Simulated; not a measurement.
Results of a calculation; reference values are marked as such.
Species: Ne4+. Configuration: [He] 2s1 2p3 (not the ground configuration).

Level of theory: scalar-relativistic Kohn-Sham, MS2 meta-GGA, spin-polarised, spherical densities, finite nucleus; open shells are filled with parallel spins first; meta-GGA in the generalised Kohn-Sham scheme; Fermi nuclear charge, rms radius 3.0055 fm (a radial shooting solver on a logarithmic mesh with Libxc functionals).

Energy parts (hartree):
part                      energy
total                 -120.49807
kinetic                120.64642
electron-nucleus      -267.25421
Hartree                 36.27308
exchange-correlation   -10.16337

Orbitals (lengths in bohr, moments of r in powers of bohr; r(max) is where P^2 peaks):
orbital,occ.,eigenvalue (hartree),r(max),<r^2>
1s up,1,-35.12693,0.1025,0.03346
1s down,1,-34.91019,0.1025,0.03315
2s up,1,-5.04690,0.6267,0.6691
2p up,3,-4.16744,0.5419,0.6055

The highest occupied level is 2p up at -113.40 eV. The spin density at the nucleus is 23.19 e/bohr^3 (1s -1.07, 2s 24.26). Summed over all electrons, <r^2> = 2.552 bohr^2, which gives a Langevin (diamagnetic) susceptibility term of -2.02 x 10^-6 cm^3/mol.

The run behind this took 0.06 s of wall time on one thread of Arm Neoverse V2. The host was shared, so the time is rough.
